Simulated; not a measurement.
Values are calculated unless marked as measured or tabulated.
Ge4+, configuration [Ar] 3d10.

Level of theory: scalar-relativistic Kohn-Sham, AM05, spin-unpolarised, spherical densities, point nucleus (a radial shooting solver on a logarithmic mesh with Libxc functionals).

Energy parts (eV):
total: -56933.144
kinetic: 57950.158
electron-nucleus: -135913.521
Hartree: 23085.748
exchange-correlation: -2055.530

Orbitals (lengths in bohr, moments of r in powers of bohr; r(max) is where P^2 peaks; r(90%) holds 90 % of the orbital's charge):
orbital  occ.  eigenvalue (eV)  r(90%)   r(max)
1s          2        -10992.82  0.0841  0.03076
2s          2        -1418.764   0.325   0.1763
2p          6        -1246.874   0.300   0.1412
3s          2        -216.9748   0.934   0.5430
3p          6        -164.4110   0.993   0.5434
3d         10         -78.0349    1.20   0.5018

The highest occupied level is 3d at -78.035 eV. The density falls to 0.001 e/bohr^3 at r = 2.35 bohr. For comparison, the ionisation energy in NIST's Atomic Spectra Database is 90.50 eV (measured). In exact Kohn-Sham theory the highest level is minus the ionisation energy, but local and semilocal functionals leave it too shallow, through self-interaction and a potential that decays too fast; potentials with the right tail come closer. Summed over all electrons, <r^2> = 10.66 bohr^2, which gives a Langevin (diamagnetic) susceptibility term of -8.44 x 10^-6 cm^3/mol.

Cost: the calculation behind this took 0.08 s on one thread (processor not recorded).
